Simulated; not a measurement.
The chromium ion Cr7+, 17 electrons, occupied as [Ne] 3s2 3p5. Method: scalar-relativistic Kohn-Sham, BLYP, spin-polarised, spherical densities, finite nucleus; open shells are filled with parallel spins first; Fermi nuclear charge, rms radius 3.6452 fm; computed with a radial shooting solver on a logarithmic mesh with Libxc functionals.

Normalised radial functions P(r) = r R(r), r in bohr:

```
   r/bohr * 2s down (the largest magnitude, 1.94, reaches the edge; | marks zero)
 0.005221                             |    *
 0.005886                             |    *
 0.006584                             |     *
 0.007364                             |     *
 0.008303                             |      *
 0.009287                             |      *
  0.01039                             |       *
  0.01171                             |        *
   0.0131                             |        *
  0.01465                             |         *
  0.01639                             |          *
  0.01848                             |          *
  0.02067                             |           *
  0.02312                             |           *
  0.02607                             |            *
  0.02916                             |            *
  0.03261                             |            *
  0.03677                             |            *
  0.04113                             |            *
    0.046                             |           *
  0.05145                             |          *
  0.05801                             |        *
  0.06489                             |      *
  0.07258                             |   *
  0.08183                             |*
  0.09153                           * |
   0.1024                       *     |
   0.1154                   *         |
   0.1291               *             |
   0.1444            *                |
   0.1615        *                    |
   0.1821     *                       |
   0.2037   *                         |
   0.2278  *                          |
   0.2569  *                          |
   0.2873   *                         |
   0.3214     *                       |
   0.3624        *                    |
   0.4053           *                 |
   0.4533               *             |
   0.5071                  *          |
   0.5717                     *       |
   0.6395                        *    |
   0.7153                          *  |
   0.8064                           * |
    0.902                            *|
    1.009                            *|
    1.138                             *
    1.272                             *
    1.423                             *
    1.592                             *
    1.795                             *
    2.007                             *
    2.245                             *
    2.532                             *
    2.832                             *
```

2s down: eigenvalue -815.57 eV, 1 radial node at r = 0.0858 bohr, <r> = 0.293 bohr, 90 % of the charge inside 0.454 bohr.

Time and hardware: the run behind this took 0.16 s of wall time on one thread (processor not recorded).
